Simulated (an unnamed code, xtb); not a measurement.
## Isomers of C2H9GeO+ in order of energy

5 gas-phase structures of C2H9GeO+, found in a search over its isomers (lower ones may exist). Each was relaxed with GFN2-xTB; where two conformers were screened, the lower at r2SCAN-D4/def2-SVP is listed:

A. `C[O+](C)[GeH3]`, a singlet
B. `C[OH+][GeH2][CH3]`, a singlet
C. a singlet given by its coordinates
D. `CC[OH+][GeH3]`, a singlet
E. a singlet given by its coordinates

E (Å):

```xyz
13

C    -0.8682    2.4307    2.3181
C    -0.6389    0.7301   -0.6626
Ge    0.0983    1.2296    1.0964
O    -0.2466   -0.6171    2.2080
H    -1.9425    2.2747    2.2339
H    -0.5527    2.2718    3.3473
H    -0.6525    3.4638    2.0492
H     1.5894    1.0409    1.3113
H    -0.4296    1.5296   -1.3701
H    -0.1867   -0.1853   -1.0396
H    -1.7189    0.6071   -0.5988
H    -1.1151   -0.9013    2.5193
H     0.3282   -1.3877    2.1174
```

Close contacts (Å): C1–Ge3 1.97, C2–Ge3 1.97, Ge3–O4 2.18, C1–H5 1.09, C1–H6 1.09, C1–H7 1.09, C2–H9 1.09, C2–H10 1.09, C2–H11 1.09, Ge3–H8 1.52, O4–H12 0.97, O4–H13 0.97.

C (Å):

```xyz
13

C     0.1358    2.1749    2.3159
C     0.6994    1.0172    1.4975
Ge   -0.4319    0.5994   -0.0822
O    -2.1855   -0.1649    0.8852
H    -0.8407    1.9327    2.7313
H     0.8080    2.3981    3.1404
H     0.0401    3.0747    1.7098
H     1.6955    1.2628    1.1207
H     0.7951    0.1084    2.0979
H    -1.2675    1.6734   -0.7447
H    -0.2229   -0.6233   -0.9602
H    -2.1672   -0.9458    1.4553
H    -3.0486   -0.1054    0.4527
```

Close contacts (Å): C1–C2 1.53, C2–Ge3 1.99, Ge3–O4 2.14, C1–H5 1.09, C1–H6 1.09, C1–H7 1.09, C2–H8 1.09, C2–H9 1.09, Ge3–H10 1.51, Ge3–H11 1.52, O4–H12 0.97, O4–H13 0.97.

**Question.** Make a reasoned guess at their ranking by r2SCAN-D4/def2-SVP single-point energy.

**Answer.** Calculated order at r2SCAN-D4/def2-SVP: E (0.0), C (13.1), B (17.1), D (22.8), A (33.9) kcal/mol.

Energies above the lowest of each column, in kcal/mol; the last columns are at B3LYP/6-31G* geometries and were run for some of them only (a dash: not run or not comparable):

```json
{"structure": "E", "GFN2-xTB": "0.0", "HF/STO-3G": "0.0", "r2SCAN-D4/def2-SVP": "0.0", "B3LYP/6-31G*": "0.0", "CCSD(T)/def2-SVP + ΔMP2/def2-TZVPP": "0.0"}
{"structure": "C", "GFN2-xTB": "6.0", "HF/STO-3G": "12.0", "r2SCAN-D4/def2-SVP": "13.1", "B3LYP/6-31G*": "13.2", "CCSD(T)/def2-SVP + ΔMP2/def2-TZVPP": "14.7"}
{"structure": "B", "GFN2-xTB": "7.1", "HF/STO-3G": "0.9", "r2SCAN-D4/def2-SVP": "17.1", "B3LYP/6-31G*": "13.5", "CCSD(T)/def2-SVP + ΔMP2/def2-TZVPP": "–"}
{"structure": "D", "GFN2-xTB": "7.7", "HF/STO-3G": "1.4", "r2SCAN-D4/def2-SVP": "22.8", "B3LYP/6-31G*": "–", "CCSD(T)/def2-SVP + ΔMP2/def2-TZVPP": "–"}
{"structure": "A", "GFN2-xTB": "12.8", "HF/STO-3G": "5.2", "r2SCAN-D4/def2-SVP": "33.9", "B3LYP/6-31G*": "–", "CCSD(T)/def2-SVP + ΔMP2/def2-TZVPP": "–"}
```

Every level run on E puts it lowest or level with the lowest. Flexible structures stand in one conformer each, not always the lowest. Frequencies (B3LYP/6-31G*) were run for C, E alone. The ΔMP2 step shifts differences by up to 3.2 kcal/mol, which makes them less sure. ΔMP2 is the change of the MP2 energy from the smaller to the larger basis.

Over these structures GFN2-xTB departs from r2SCAN-D4/def2-SVP by 6.0 kcal/mol on average once a common shift is removed. The r2SCAN-D4/def2-SVP energy: about 1.1 s on a shared host (unnamed code, xtb 6.7.1 (Pople sets with spherical d functions)).

Hardware used for the timed runs behind this: 2 threads of Intel Xeon 6975P-C (Granite Rapids). The machines were shared, and the unnamed code was a development build.
